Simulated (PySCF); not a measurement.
**Computed data sheet: `N[c-]12->[Hf+]345([Cl])([Cl])([Cl])<-[cH]([cH]->3[cH]->41)[cH]->52` (Hf(C5H4NH2)Cl3)**

Species: Hf(C5H4NH2)Cl3, C₅H₆Cl₃HfN (singlet state).
Z-matrix (Å and degrees, PBE0-D3(BJ)/def2-SVP geometry), rows numbered from 1:
```
Hf
C   1  2.5171
N   2  1.3684  1  114.37
C   2  1.4229  1   71.73  3   122.04
C   4  1.4242  1   73.36  2  -114.62
C   5  1.4069  1   73.40  4  -115.38
C   2  1.4228  1   71.58  4   116.10
H   3  1.0092  2  118.82  1  -105.26
H   3  1.0093  2  118.76  1   103.10
H   4  1.0886  1  118.64  2   122.88
H   5  1.0891  1  117.72  4   122.05
H   6  1.0893  1  117.68  5   122.63
H   7  1.0886  1  118.50  2  -122.88
Cl  1  2.3599  2  143.23  4   -54.10
Cl  1  2.3658  2   98.10  4   176.64
Cl  1  2.3658  2   95.76  4    70.63
```

**PBE0-D3(BJ)/def2-SVP geometry optimisation, gas phase, def2 core potentials past Kr (PySCF)**

```
Rotational constants A, B, C : 0.777, 0.620, 0.589 GHz
```

**B3LYP/def2-SVPD ground state, ΔSCF and vertical TDDFT (core frozen in the response) (PySCF)**

```
Dipole moment                                          : 5.79 D
HOMO energy                                            : -6.55 eV
LUMO energy                                            : -1.83 eV
HOMO–LUMO gap                                          : 4.72 eV
Lowest singlet excitation                              : 3.80 eV (326 nm, f = 0.004)
Strongest line among the 10 lowest singlet transitions : S3 at 4.37 eV (284 nm, f = 0.061)
Lowest triplet excitation (Tamm–Dancoff)               : 3.45 eV
Static isotropic polarisability                        : 141.8 au
Vertical ionisation energy                             : 8.35 eV
Vertical electron affinity                             : 0.17 eV
```

**B3LYP/pcSseg-1 (def2-TZVP on Hf) ground state and GIAO shieldings (PySCF)**

```
13C chemical shifts (computed TMS as zero) by class : 144.1 (C2), 115.4 (C5/C6), 100.5 (C4/C7) ppm
1H chemical shifts (computed TMS as zero) by class  : 6.03 (H11/H12), 5.59 (H10/H13), 3.46 (H8/H9) ppm
```

Monoisotopic mass from the formula: 364.9031 u.

S1 lies 0.92 eV below the HOMO–LUMO gap; its leading configuration is HOMO→LUMO, weight 0.98. The vertical singlet–triplet gap S1 − T1 is 0.35 eV (TDDFT singlet less Tamm–Dancoff triplet; S1: HOMO→LUMO, weight 0.98; T1: HOMO→LUMO, weight 0.98). The ΔSCF ionisation energy exceeds −ε(HOMO) by 1.80 eV with B3LYP. The polarisability is 21.01 Å³ as a volume (1 au = 0.148185 Å³). The principal polarisabilities are 135.7, 136.5 and 153.2 au; their mean is the isotropic value. In wavenumbers S1 is 30700 cm⁻¹ (1 eV = 8065.54 cm⁻¹).

Atoms past krypton carry effective core potentials; spin–orbit coupling is left out. Atoms bound to Hf lack the heavy atom's spin–orbit term in their shielding, so their NMR values are less reliable.

Wall-clock times with 16 atoms in the input: B3LYP/pcSseg-1 Hf:def2-TZVP NMR shielding, 65 s; PBE0-D3(BJ)/def2-SVP geometry optimisation, 7.5 min; TDDFT B3LYP/def2-SVPD, 7.8 min. They ran on one thread of Arm Neoverse V1. The times give a sense of scale, and aren't a controlled comparison. The hosts were shared, so the times are rough.
